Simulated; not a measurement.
Results of a calculation; reference values are marked as such.
Numerical settings for the berkelium ion Bk2+, [Rn] 5f9. Code: a radial shooting solver on a logarithmic mesh with Libxc functionals. Model: scalar-relativistic Kohn-Sham, PBEsol, spin-polarised, spherical densities, finite nucleus; open shells are filled with parallel spins first (spin-orbit coupling, left out, can overturn this in heavy ions); Fermi nuclear charge, rms radius 5.82 fm (estimated from 0.836 A^(1/3) + 0.57 fm). The defaults (mesh step 0.008 in ln r, mesh end at 40 bohr or more with all orbitals vanishing there, Anderson mixing 0.5 over 9 steps, residual threshold near 1e-9 with the energy settled to 1e-9 hartree or 1e-11 of itself, here a cap of 67 iterations) give E = -32040.024 hartree and 5f at -16.030 eV in 16 iterations. Run on one thread of a shared host, so times are rough (Arm Neoverse N1): 0.46 s of CPU time, 0.46 s wall, 16 iterations on 2299 mesh points. Changes against that run (0 stands for a change within the tolerance of the run):

| setting | iterations | converged | E (mhartree) | e(5f) (meV) | CPU (s) |
|---|---|---|---|---|---|
| mesh step in ln r 0.05 | 16 | yes | +0.669 | -0.0719 | 0.11 |
| mesh step in ln r 0.005 | 16 | yes | 0 | 0 | 0.71 |
| mesh step in ln r 0.03 | 16 | yes | +0.0292 | -0.0034 | 0.15 |
| mesh end (bohr) 3 | 15 | yes | +889 | +8.6e+03 | 0.38 |
| mesh end (bohr) 8 | 16 | yes | +0.0164 | +1.67 | 0.44 |
| residual threshold 0.01 | 11 | yes | 0 | +2.33 | 0.36 |
| residual threshold 0.001 | 11 | yes | 0 | +2.33 | 0.36 |
| mixing 0.2 | 19 | yes | 0 | 0 | 0.55 |
| linear mixing, mixing 0.2 | 67 | no | 0 | -0.00336 | 1.6 |
| linear mixing, mixing 1 | 67 | no | +5.64e+05 | -1.4e+06 | 4.4 |
| mixing history 3 | 19 | yes | 0 | 0 | 0.51 |
| iteration cap 5 | 5 | no | +42.4 | -1.88e+03 | 0.18 |

Settings that end as converged yet miss the energy by more than 1 mhartree: mesh end (bohr) 3 (+0.889 hartree). A mesh that ends early acts as a hard wall.
